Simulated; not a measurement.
## What each rung costs, and what it gives

Saddle point of C2H6ClSi, doublet (C₂H₅ClSi (C=C[SiH2]Cl) + H → C₂H₆ClSi ([CH2][CH2][SiH2][Cl]); bonds formed: H1–C4), PBE0-D4/def2-TZVP structure:

| atom | x (Å) | y (Å) | z (Å) |
| --- | --- | --- | --- |
| H1 | -1.0204 | -1.3536 | 1.2181 |
| Si2 | 1.2328 | -0.4695 | 0.0024 |
| Cl3 | 0.9299 | -1.4820 | -1.7617 |
| C4 | -0.2889 | 0.5105 | 0.4210 |
| C5 | -1.2168 | 0.8723 | -0.4711 |
| H6 | 1.5648 | -1.4514 | 1.0606 |
| H7 | 2.3940 | 0.4317 | -0.2029 |
| H8 | -0.3565 | 0.9126 | 1.4317 |
| H9 | -1.1900 | 0.5139 | -1.4954 |
| H10 | -2.0489 | 1.5156 | -0.2028 |

Barriers are electronic and count from the start structure reached by relaxing down the imaginary mode. Spin–orbit coupling is left out.

Basis: as named in each row; cores frozen in the correlated methods; orbitals are unrestricted. B3LYP uses VWN-RPA correlation. Extrapolation: Hartree–Fock as exp(−7.88 √X), correlation as X^−2.97.

Times are rough, for one single point on 8 threads of a shared host (Intel Xeon).

The estimate by CCSD(T) at an estimated basis limit (MP2 extrapolated from triple and quadruple zeta, plus CCSD(T) − MP2 in triple zeta) is 11.7 kJ/mol.

```tsv
method	basis	time (s)	barrier (kJ/mol)	method less estimate
HF	STO-3G	under 1	8.0	-3.6
PBE-D4	STO-3G	under 1	4.9	-6.8
SPW92	def2-SVP	1	-9.6	-21.3
B3LYP-D4	6-31G	2	4.0	-7.7
PBE-D4	def2-SVP	2	4.9	-6.8
PBE0-D4	def2-SVP	3	7.4	-4.3
SPW92	def2-TZVPP	4	-9.9	-21.6
BLYP-D4	def2-TZVPP	5	0.2	-11.5
PBE-D4	def2-TZVPP	6	4.2	-7.5
wB97M-V	def2-SVP	6	12.5	0.9
r2SCAN-D4	def2-TZVPP	8	-2.8	-14.5
B3LYP-D4	def2-TZVPP	9	3.2	-8.5
BHLYP-D4	def2-TZVPP	9	6.4	-5.2
PBE0-D4	def2-TZVPP	10	6.7	-5.0
CCSD(T)	def2-SVP	12	16.9	5.2
r2SCAN0-D4	def2-TZVPP	12	-2.0	-13.7
CAM-B3LYP-D4	def2-TZVPP	12	5.5	-6.2
B2PLYP	def2-TZVPP	13	10.4	-1.3
B97M-V	def2-TZVPP	15	11.5	-0.2
PBE-QIDH	def2-TZVPP	15	13.4	1.7
wB97M-V	def2-TZVPP	18	12.4	0.7
RPA on PBE	def2-TZVPP	18	14.1	2.5
wB97X-V	def2-TZVPP	19	12.8	1.1
MP2	def2-QZVPP	56	37.0	25.3
CCSD(T)	def2-TZVPP	220	12.1	0.5
```

All methods are single points on the PBE0-D4 structures; a negative value means that the method puts the saddle structure below the start.

No T1 diagnostic of these runs exceeds 0.028. ⟨S²⟩ of the unrestricted Hartree–Fock references: 0.75 to 0.92 (a pure state has 0.75). The unrestricted reference is spin-contaminated, which hurts MP2 most.

Labels in which every atom is bracketed show which atoms are joined, not bond orders.
